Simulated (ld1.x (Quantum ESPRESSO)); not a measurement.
# How hard is this gold TM potential?

```
Element                 : gold (Au)
Generator               : ld1.x (Quantum ESPRESSO) 7.5
Type                    : norm-conserving Troullier–Martins (Kleinman–Bylander form)
Functional              : PBE
Relativity              : scalar-relativistic
Frozen core             : [Xe] 4f14
Valence charge          : 11
Reference configuration : 5d10 6s1 6p0
Partial waves           : 6p (bound, empty): rc 3.05 bohr; 5d (bound): rc 2.35 bohr; 6s (bound): rc 2.40 bohr
Local potential         : the s channel
Core correction         : a·sin(br)/r model core, default radius (core density twice the valence density)
```

The pseudo-atom Hamiltonian at the reference potential is diagonalised in spherical Bessel functions j_l(qr) that vanish at 20 bohr, with q² up to the cutoff. All-electron valence levels (Ry): 6p -0.0566, 5d -0.5054, 6s -0.4235.

**Question.** How do the lowest levels (Ry) of each channel move with the cutoff, and are there ghosts?

**Answer.**

```tsv
cutoff (Ry)	p #1	d #1	s #1	s #2	f #1	f #2	Σ f·Δε (mRy)
8	-0.0563	0.0614	-0.4178	0.0104	0.1148	0.2432	5673.9
12	-0.0564	0.0156	-0.4186	0.0104	0.1148	0.2432	5215.5
18	-0.0565	-0.2968	-0.4224	0.0101	0.1148	0.2432	2087.7
25	-0.0565	-0.4538	-0.4233	0.0101	0.1148	0.2432	516.6
35	-0.0565	-0.5035	-0.4234	0.0101	0.1148	0.2432	19.3
45	-0.0565	-0.5053	-0.4235	0.0100	0.1148	0.2432	1.3
55	-0.0565	-0.5054	-0.4235	0.0100	0.1148	0.2432	0.9
70	-0.0565	-0.5054	-0.4235	0.0100	0.1148	0.2432	0.2
400	-0.0565	-0.5054	-0.4235	0.0100	0.1148	0.2432	0.0
```

Result: no extra level below or beside the all-electron valence levels (p, d, s, f tested); 10 mRy is reached at 40 Ry and 1 mRy at 55 Ry.

Its largest configuration-test error is -968 meV.

Timing: the run behind this needed 2 s of wall time on one thread (processor not recorded).
